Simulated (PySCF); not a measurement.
Static response to an electric field

C7H11N.
SMILES with atom numbers: `[CH2:1]=[N:2][C@H:3]1[CH2:4][CH2:5][CH2:6][C:7]1=[CH2:8]` (hydrogens: H9, H10 on C1; H11 on C3; H12, H13 on C4; H14, H15 on C5; H16, H17 on C6; H18, H19 on C8)

Cartesian coordinates in Å at the GFN2-xTB level; atoms count from 1:
```
atom  x, y, z in Å
C1     2.8200    0.2529    0.1719
N2     1.7145   -0.2344    0.4925
C3     0.5995   -0.1648   -0.4017
C4    -0.1346   -1.5114   -0.4635
C5    -1.5968   -1.1338   -0.6867
C6    -1.7768    0.1018    0.1941
C7    -0.4477    0.8005    0.1299
C8    -0.2049    2.0534    0.4665
H9     3.0333    0.7360   -0.7903
H10    3.6326    0.1987    0.8819
H11    0.9021    0.1659   -1.4134
H12   -0.0123   -2.0072    0.5003
H13    0.2615   -2.1603   -1.2431
H14   -2.2795   -1.9415   -0.4262
H15   -1.7570   -0.8719   -1.7345
H16   -2.5940    0.7462   -0.1292
H17   -1.9704   -0.2007    1.2264
H18    0.7840    2.4760    0.4052
H19   -0.9831    2.7038    0.8279
```

Level: PBE0/def2-SVPD (PySCF), static field, nuclei fixed, core orbitals frozen in the response. The polarisability tensor in these axes (au):

```
x   103.19   6.19   0.51
y     6.19  91.60   5.58
z     0.51   5.58  71.90
```

Problem. Give the principal values, the mean and the anisotropy Δα = √{½[(α1 − α2)² + (α2 − α3)² + (α1 − α3)²]}.

Solution. Principal values 70.39, 90.20 and 106.09 au; mean 88.89 au = 13.17 Å³ = 14.66 × 10⁻⁴⁰ C²·m²/J; Δα = 30.99 au (35 % of the mean).

Problem. What is the dipole moment, and where does it point?

Solution. (-0.03, 0.23, -1.19) D, 1.21 D in size, pointing from the negative to the positive side. Measured along this direction, the outermost atoms are H17 at the negative end and H15 at the positive end.

Problem. Sum over states: ᾱ = Σ f/ω², ω in Eh. What share falls to these 6 lowest TDDFT singlets (eV, f)? 4.85, 0.0014; 5.81, 0.0432; 6.13, 0.0417; 6.69, 0.0841; 6.86, 0.0106; 7.07, 0.0924.

Solution. They add up to 4.74 au, 5.3 % of the 88.89 au; the largest single term is 1.39 au, from the state at 6.69 eV. Terms in order: 0.04, 0.95, 0.82, 1.39, 0.17, 1.37 au. Higher excitations give the rest. The strengths listed sum to 0.273.

Problem. Find the Langevin capture rate constant for NO+ (29.998 u) meeting this molecule (109.089 u), k = 2.342 × 10⁻⁹ cm³/s × √(α in Å³ / reduced mass in u).

Solution. The reduced mass is 23.53 u, so k = 1.75 × 10⁻⁹ cm³/s. The formula leaves out the permanent dipole, which adds to the capture rate.

Problem. Molar refractivity from α?

Solution. Lorentz–Lorenz: R = (4π/3)N_A α = 2.5225 cm³/(mol·Å³) × 13.17 Å³ = 33.2 cm³/mol, in the limit of long wavelengths.

Problem. Give the eigenvalues of the traceless quadrupole moment Θ = ½Σq(3rr − r²1), origin at the centre of nuclear charge.

Solution. -5.98, -1.24, 7.22 D·Å. The values depend on the origin, since the dipole doesn't vanish. The electronic extent ⟨r²⟩ about the same centre is 994 bohr², a root-mean-square distance of 2.15 Å for the 60 electrons.

The structure is a single GFN2-xTB conformer in the gas phase; no vibrational or solvent corrections.

Time and hardware: the TDDFT PBE0/def2-SVPD run behind this (19 atoms in its input) took 64 s of wall time on one thread of Arm Neoverse V2, with a peak memory of 1 GiB. The host was shared with other jobs, which can slow a run.
